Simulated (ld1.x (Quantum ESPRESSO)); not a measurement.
Pseudopotential generation for astatine: TM, PW91, fully relativistic.

ld1.x (Quantum ESPRESSO) 7.5 input, shortened:

```
&input
   title='At', zed=85., rel=2, dft='PW91', iswitch=3,
   config='[Xe] 4f14 5d10 6s2 6p5', rel_dist='average'
 /
 &inputp
   pseudotype=2, tm=.true., lloc=-1, rcloc=0.35,
   nlcc=.false.
 /
3
6S  1  0   2.00   0.00  1.75  1.75  0.0
5P  2  1   6.00   0.00  0.45  0.45  0.0
5D  3  2  10.00   0.00  1.80  1.80  0.0
 &test
   configts(1)='5p6 5d10 6s2 6p5'
 /
```

Open shells are filled in proportion to 2j + 1 (rel_dist='average').

Occupied shells without a wave of their own: 6p. They enter only through the test configuration that unscreens the potential.

All-electron outer shells of the reference configuration (PW91, scalar-relativistic, ld1.x):

```
shell  level (eV)  outermost node (bohr)  outermost maximum (bohr)
   4f     -194.59                      –                      0.33
   5s     -186.61                   0.43                      0.74
   5p     -116.88                   0.46                      0.81
   5d      -39.66                   0.49                      0.97
   6s      -19.45                   0.93                      1.70
   6p       -6.72                   1.07                      2.16
```

**Question.** Does this generation succeed?

**Answer.** No. ld1.x (Quantum ESPRESSO) 7.5 stopped with "run_pseudo: Errors in PS-KS equation": the pseudo-atom solver did not find the valence states with the expected number of nodes, which is the usual sign of a ghost state. The 5p radius of 0.45 bohr lies inside the outermost node of the all-electron wave at 0.46 bohr. Before that it printed "Warning: n=2, l=1 expected 0 nodes, found 2".

Run time: the calculation behind this lasted 4.2 s of wall time on one thread (processor not recorded).
